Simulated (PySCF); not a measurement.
Isomers of C5H7NSSi.

All values: PBE0/pcSseg-1 (PySCF) at GFN2-xTB geometries, gas phase, one conformer each.

Task: Rank by HOMO energy, lowest first.
A. `[SiH3:1][S:2][c:3]1[cH:4][cH:5][cH:6][cH:7][n:8]1` with Si1–S2–C3–C4 180°
B. `[CH3:1][S:2][C:3]1=[CH:4][CH2:5][Si@H:6]1[C:7]#[N:8]` with C1–S2–C3–C4 -175°
C. `[SiH3:1][S:2][c:3]1[cH:4][cH:5][n:6][cH:7][cH:8]1` with Si1–S2–C3–C4 -179°

Result: C (-6.98 eV), A (-6.69 eV), B (-6.36 eV).

Task: Rank by the highest IAO charge on any atom, highest value first.
A. `[CH3:1][S:2][C:3]1=[CH:4][CH2:5][Si@H:6]1[C:7]#[N:8]` with C1–S2–C3–C4 -175°
B. `[SiH3:1][S:2][c:3]1[cH:4][cH:5][cH:6][cH:7][n:8]1` with Si1–S2–C3–C4 180°
C. `[SiH3:1][S:2][c:3]1[cH:4][cH:5][n:6][cH:7][cH:8]1` with Si1–S2–C3–C4 -179°
D. `[CH2:1]=[CH:2][C:3](=[S:4])[CH2:5][SiH2:6][C:7]#[N:8]` with C1–C2–C3–S4 -177°, C2–C3–C5–Si6 -89°, C3–C5–Si6–C7 63°

Result: A (+0.870 e), D (+0.780 e), B (+0.588 e), C (+0.539 e).

Task: Rank by HOMO–LUMO gap, highest first.
A. `[SiH3:1][S:2][c:3]1[cH:4][cH:5][cH:6][cH:7][n:8]1` with Si1–S2–C3–C4 180°
B. `[CH2:1]=[CH:2][C:3](=[S:4])[CH2:5][SiH2:6][C:7]#[N:8]` with C1–C2–C3–S4 -177°, C2–C3–C5–Si6 -89°, C3–C5–Si6–C7 63°
C. `[SiH3:1][S:2][c:3]1[cH:4][cH:5][n:6][cH:7][cH:8]1` with Si1–S2–C3–C4 -179°
D. `[CH3:1][S:2][C:3]1=[CH:4][CH2:5][Si@H:6]1[C:7]#[N:8]` with C1–S2–C3–C4 -175°

Result: C (6.10 eV), A (5.36 eV), D (5.18 eV), B (3.76 eV).

All values together:

| SMILES | μ (D) | HOMO (eV) | LUMO (eV) | lowest IAO charge (e) | highest IAO charge (e) | lowest Hirshfeld charge (e) | highest Hirshfeld charge (e) |
| --- | --- | --- | --- | --- | --- | --- | --- |
| [SiH3]Sc1ccncc1 | 2.57 | -6.98 | -0.88 | -0.287 (N) | +0.539 (Si) | -0.169 (N) | +0.309 (Si) |
| C=CC(=S)C[SiH2]C#N | 2.86 | -6.61 | -2.85 | -0.538 (C) | +0.780 (Si) | -0.190 (N) | +0.403 (Si) |
| [SiH3]Sc1ccccn1 | 3.94 | -6.69 | -1.33 | -0.272 (N) | +0.588 (Si) | -0.116 (H) | +0.253 (Si) |
| CSC1=CC[Si@H]1C#N | 2.93 | -6.36 | -1.18 | -0.516 (C) | +0.870 (Si) | -0.191 (N) | +0.409 (Si) |

Conformers: `[SiH3:1][S:2][c:3]1[cH:4][cH:5][n:6][cH:7][cH:8]1` with Si1–S2–C3–C4 -179°; `[CH2:1]=[CH:2][C:3](=[S:4])[CH2:5][SiH2:6][C:7]#[N:8]` with C1–C2–C3–S4 -177°, C2–C3–C5–Si6 -89°, C3–C5–Si6–C7 63°; `[SiH3:1][S:2][c:3]1[cH:4][cH:5][cH:6][cH:7][n:8]1` with Si1–S2–C3–C4 180°; `[CH3:1][S:2][C:3]1=[CH:4][CH2:5][Si@H:6]1[C:7]#[N:8]` with C1–S2–C3–C4 -175°.

Timing: 4 timed runs behind this (PBE0/pcSseg-1 NMR shielding; inputs of 15 atoms) needed 22 to 44 s of wall time each, on one thread of Arm Neoverse N1 or Intel Xeon 6975P-C (where recorded). Some hosts were shared with other jobs.
